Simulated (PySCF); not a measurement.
A series of related molecules.

All values: PBE0/pcSseg-1 (PySCF) at GFN2-xTB geometries, gas phase, one conformer each.

Question: Rank by the highest IAO charge on any atom, highest value first.
A. `C=CCC1=C[C@H](C)[SiH2]OC1`
B. `C1[C@H](C[C@@H]([SiH2]1)C)CC=C`
C. `C=CCC1=C[C@@H](C)[SiH2]C1`

Answer: A (+1.010 e), C (+0.743 e), B (+0.725 e).

Question: Rank by the lowest IAO charge on any atom, lowest value first.
A. `[C@H]1(C)C=C(CC=C)CO[SiH2]1`
B. `C=CCC1=C[C@H](C)[SiH2]CO1`
C. `C=CCC1=CC[SiH2]C1`

Answer: A (-0.648 e), C (-0.551 e), B (-0.408 e).

Question: Rank by HOMO energy, lowest first.
A. `C=CC[C@@H]1C[SiH2][C@@H](C)C1`
B. `C=CCC1=C[C@@H](C)[SiH2]C1`
C. `C[C@@H]1[SiH2]CC2=C1C=CC2`
D. `C=CCC1=C[C@H](C)[SiH2]CO1`

Answer: A (-7.36 eV), B (-6.88 eV), D (-6.19 eV), C (-5.95 eV).

All values together:

```
                       SMILES                           change   formula  μ (D)  HOMO (eV)  LUMO (eV)  lowest IAO charge (e)  highest IAO charge (e)  lowest Hirshfeld charge (e)  highest Hirshfeld charge (e)
    C=CCC1=C[C@@H](C)[SiH2]C1                           parent   C8H14Si   0.19      -6.88       0.12             -0.550 (C)             +0.743 (Si)                   -0.167 (C)                   +0.347 (Si)
C=CC[C@@H]1C[SiH2][C@@H](C)C1  H2 added to a C-C multiple bond   C8H16Si   0.46      -7.36       0.51             -0.542 (C)             +0.725 (Si)                   -0.165 (C)                   +0.337 (Si)
    C[C@@H]1[SiH2]CC2=C1C=CC2    ring closed by a new C-C bond   C8H12Si   0.48      -5.95      -0.35             -0.545 (C)             +0.749 (Si)                   -0.165 (C)                   +0.350 (Si)
    C=CCC1=C[C@H](C)[SiH2]CO1       O inserted into a C-C bond  C8H14OSi   1.14      -6.19       0.31             -0.408 (C)             +0.733 (Si)                   -0.119 (C)                   +0.335 (Si)
            C=CCC1=CC[SiH2]C1   terminal C group replaced by H   C7H12Si   0.19      -6.86       0.15             -0.551 (C)             +0.753 (Si)                   -0.166 (C)                   +0.351 (Si)
    C=CCC1=C[C@H](C)[SiH2]OC1      O inserted into a Si-C bond  C8H14OSi   1.48      -6.90      -0.12             -0.648 (O)             +1.010 (Si)                   -0.232 (O)                   +0.393 (Si)
```

Conformers: `[CH2:1]=[CH:2][CH2:3][C:4]1=[CH:5][C@@H:6]([CH3:7])[SiH2:8][CH2:9]1` with C1–C2–C3–C4 -118°, C2–C3–C4–C5 -110°; `[CH2:1]=[CH:2][CH2:3][C@@H:4]1[CH2:5][SiH2:6][C@@H:7]([CH3:8])[CH2:9]1` with C1–C2–C3–C4 120°, C2–C3–C4–C5 -63°, C3–C4–C5–Si6 -161°, C4–C5–Si6–C7 14°, C5–Si6–C7–C8 -109°, Si6–C7–C9–C4 -36°; `[CH2:1]=[CH:2][CH2:3][C:4]1=[CH:5][C@H:6]([CH3:7])[SiH2:8][CH2:9][O:10]1` with C1–C2–C3–C4 119°, C2–C3–C4–C5 -109°, C4–C5–C6–C7 140°, C5–C6–Si8–C9 -36°, C6–Si8–C9–O10 54°, Si8–C9–O10–C4 -48°; `[CH2:1]=[CH:2][CH2:3][C:4]1=[CH:5][CH2:6][SiH2:7][CH2:8]1` with C1–C2–C3–C4 -119°, C2–C3–C4–C5 -109°; `[CH2:1]=[CH:2][CH2:3][C:4]1=[CH:5][C@H:6]([CH3:7])[SiH2:8][O:9][CH2:10]1` with C1–C2–C3–C4 122°, C2–C3–C4–C5 100°, C4–C5–C6–C7 159°, C5–C6–Si8–O9 -40°, C6–Si8–O9–C10 29°, Si8–O9–C10–C4 -1°.

Q: Give the shifts from the parent, `C=CCC1=C[C@@H](C)[SiH2]C1`.

A: 
```json
{"SMILES": "C=CC[C@@H]1C[SiH2][C@@H](C)C1", "change in μ (D)": "+0.27", "change in HOMO (eV)": "-0.48", "change in LUMO (eV)": "+0.39"}
{"SMILES": "C[C@@H]1[SiH2]CC2=C1C=CC2", "change in μ (D)": "+0.29", "change in HOMO (eV)": "+0.93", "change in LUMO (eV)": "-0.47"}
{"SMILES": "C=CCC1=C[C@H](C)[SiH2]CO1", "change in μ (D)": "+0.95", "change in HOMO (eV)": "+0.69", "change in LUMO (eV)": "+0.19"}
{"SMILES": "C=CCC1=CC[SiH2]C1", "change in μ (D)": "0.00", "change in HOMO (eV)": "+0.02", "change in LUMO (eV)": "+0.03"}
{"SMILES": "C=CCC1=C[C@H](C)[SiH2]OC1", "change in μ (D)": "+1.29", "change in HOMO (eV)": "-0.02", "change in LUMO (eV)": "-0.24"}
```

Timing: 6 timed runs behind this (PBE0/pcSseg-1 NMR shielding; inputs of 20 to 25 atoms) took 43 s to 1.9 min of wall time each (median 78 s), on one thread of various Arm Neoverse processors. The hosts were shared, so the times are rough.
